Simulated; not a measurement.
[Mo(1,2-C2B9H11)(CO)3]2- (C5H11B9MoO3²⁻). The state is a singlet with charge -2. Geometry r2SCAN-D4/def2-SVP; atoms count from 1.

```xyz
29

B     0.6304    0.5475   -1.2410
B     2.2744   -0.6078    0.8541
B     1.9692    0.8711   -0.0875
B     1.3196    0.7018    1.5474
B     1.1256   -1.8532    0.2582
B     0.7851   -0.9693    1.7585
B     0.1407   -1.1629   -1.0683
B    -0.5387   -1.2694    0.5821
B     1.8632   -0.7071   -0.8913
C    -0.3150    0.2417    1.2718
C     0.3422    1.2628    0.2482
C    -2.8501    1.8794    0.0618
C    -3.3596   -0.6251   -0.7277
C    -2.2580    1.0992   -2.4280
Mo   -1.7724    0.4631   -0.6769
O    -3.4701    2.7656    0.5560
O    -4.3236   -1.3124   -0.7496
O    -2.5331    1.4899   -3.5114
H    -0.9504    0.6598    2.0561
H     0.7247    1.2395   -2.2307
H     3.3712   -0.8565    1.3100
H     2.7684    1.7605   -0.2801
H     1.5764    1.4517    2.4598
H     1.4175   -3.0324    0.3042
H     0.1198    2.3231    0.3883
H     0.7355   -1.3996    2.8896
H    -0.1261   -1.9129   -1.9865
H    -1.3737   -2.0192    1.0381
H     2.7070   -1.0289   -1.7052
```

In the def2 sets Mo takes a core potential; there is no spin–orbit coupling. Single mean-field runs in def2-TZVP are fitted with def2-universal-jkfit. A multiply charged anion in the gas phase is held together partly by the finite basis. The highest occupied level of the charge -2 singlet lies above zero (up to 1.46 eV). The electron is either unbound and held by the finite basis, or the level is raised by self-interaction error. Another isomer (singlet) lies 0.68 eV lower at PBE0-D4/def2-TZVP; other spin states weren't run for this one.

Q: Estimate the Mulliken populations from the PBE0/def2-TZVP orbitals of the program.

A: 
| atom | charge (e) | d electrons |
| --- | --- | --- |
| B1 | -0.29 | – |
| B2 | -0.21 | – |
| B3 | 0.01 | – |
| B4 | 0.05 | – |
| B5 | -0.12 | – |
| B6 | 0.01 | – |
| B7 | -0.25 | – |
| B8 | -0.29 | – |
| B9 | -0.12 | – |
| C10 | -0.01 | – |
| C11 | -0.01 | – |
| C12 | -0.04 | – |
| C13 | -0.01 | – |
| C14 | -0.01 | – |
| Mo15 | 0.28 | 4.72 |
| O16 | -0.32 | – |
| O17 | -0.31 | – |
| O18 | -0.31 | – |
| H19 | 0.09 | – |
| H20 | -0.02 | – |
| H21 | -0.03 | – |
| H22 | -0.03 | – |
| H23 | -0.02 | – |
| H24 | -0.03 | – |
| H25 | 0.09 | – |
| H26 | -0.03 | – |
| H27 | -0.04 | – |
| H28 | -0.02 | – |
| H29 | -0.03 | – |
Mulliken values depend strongly on the basis.

Q: And the Mayer bond orders between heavy atoms (over 0.3)?

A: B1–Mo15 0.36 (2.47 Å); B7–Mo15 0.32 (2.54 Å); B8–Mo15 0.36 (2.47 Å); C12–Mo15 1.47 (1.93 Å); C13–Mo15 1.41 (1.93 Å); C14–Mo15 1.41 (1.93 Å); B1–B3 0.51 (1.80 Å); B1–B7 0.73 (1.79 Å); B1–B9 0.64 (1.79 Å); B1–C11 0.74 (1.68 Å); B2–B3 0.64 (1.78 Å); B2–B4 0.66 (1.76 Å); B2–B5 0.61 (1.80 Å); B2–B6 0.64 (1.78 Å); B2–B9 0.61 (1.80 Å); B3–B4 0.59 (1.77 Å); B3–B9 0.64 (1.77 Å); B3–C11 0.57 (1.71 Å); B4–B6 0.59 (1.77 Å); B4–C10 0.50 (1.72 Å); B4–C11 0.50 (1.72 Å); B5–B6 0.64 (1.77 Å); B5–B7 0.69 (1.79 Å); B5–B8 0.65 (1.79 Å); B5–B9 0.61 (1.78 Å); B6–B8 0.51 (1.80 Å); B6–C10 0.57 (1.71 Å); B7–B8 0.73 (1.79 Å); B7–B9 0.69 (1.79 Å); B8–C10 0.74 (1.68 Å); C10–C11 0.80 (1.59 Å); C12–O16 1.94 (1.19 Å); C13–O17 1.98 (1.18 Å); C14–O18 1.98 (1.18 Å).
